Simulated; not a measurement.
All-electron atom: Fe16+ in [Ne] (the NIST ground configuration). Calculated with a radial shooting solver on a logarithmic mesh with Libxc functionals: scalar-relativistic Kohn-Sham, OLYP, spin-polarised, spherical densities, finite nucleus; Fermi nuclear charge, rms radius 3.7377 fm.

Local quantities along the radius. ELF = 1/(1 + alpha^2) is the electron localisation function; alpha = (tau - tau_W)/tau_unif compares the Pauli kinetic energy density with that of the uniform gas (summed over spins); s = |grad rho|/(2 (3 pi^2)^(1/3) rho^(4/3)) is the reduced gradient; r v_xc is r times the local exchange-correlation potential of spin up (hartree bohr). tau is taken from the large components.

r (bohr),ELF,alpha,s,r v_xc
0.003821,1.000,0.01600,0.4522,-0.09854
0.004668,1.000,0.01680,0.4470,-0.1161
0.005656,1.000,0.01787,0.4453,-0.1360
0.006853,1.000,0.01934,0.4467,-0.1593
0.00837,1.000,0.02145,0.4516,-0.1874
0.01014,0.999,0.02427,0.4600,-0.2183
0.01229,0.999,0.02826,0.4724,-0.2531
0.01501,0.999,0.03433,0.4904,-0.2934
0.01819,0.998,0.04313,0.5134,-0.3352
0.02204,0.997,0.05688,0.5433,-0.3791
0.02691,0.994,0.08067,0.5833,-0.4251
0.03261,0.986,0.1207,0.6316,-0.4667
0.03951,0.964,0.1944,0.6892,-0.5015
0.04826,0.894,0.3441,0.7534,-0.5246
0.05848,0.721,0.6221,0.7990,-0.5285
0.07085,0.460,1.084,0.7830,-0.5148
0.08654,0.288,1.574,0.6457,-0.5101
0.1049,0.290,1.564,0.4428,-0.5757
0.1281,0.457,1.091,0.3135,-0.6770
0.1552,0.677,0.6907,0.3191,-0.7687
0.188,0.814,0.4787,0.4071,-0.8497
0.2297,0.869,0.3890,0.5570,-0.9022
0.2783,0.874,0.3799,0.7712,-0.8949
0.3372,0.837,0.4417,1.111,-0.7788
0.4118,0.714,0.6322,1.730,-0.5128
0.499,0.449,1.109,2.868,-0.4114
0.6046,0.139,2.488,5.290,-0.5374
0.7385,0.016,7.881,11.53,-0.6735
0.8948,0.001,33.91,28.83,-1.288

On this mesh the ELF has minima near r = 0.095 bohr, which separate the shells, and maxima near 0.25 (0.88).

Timing: the calculation behind this needed 0.1 s of wall time on one thread (processor not recorded).
